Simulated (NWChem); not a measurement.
```json
[
 {"": "A", "SMILES": "C#CCNC", "formula": "C4H7N", "geometry optimised at": "PBE-D3(BJ)/def2-SVP"},
 {"": "B", "SMILES": "[Be]([S]C)[F]", "formula": "CH3BeFS", "geometry optimised at": "PBE0/def2-SVP"},
 {"": "C", "SMILES": "CO[Si](F)(F)Cl", "formula": "CH3ClF2OSi", "geometry optimised at": "B3LYP/6-31G* (spherical d)"},
 {"": "D", "SMILES": "[F][Bi]([TeH])[TeH]", "formula": "BiH2Te2F", "geometry optimised at": "PBE-D3(BJ)/def2-SVP"}
]
```

Q: Rank by dipole moment, lowest first, as NWChem gives it at KT2/def2-SVP; def2 core potentials past Kr. Flexible species stand in one conformer each, which need not be the lowest.

A: A (1.26 D), B (1.88 D), C (2.42 D), D (2.68 D)
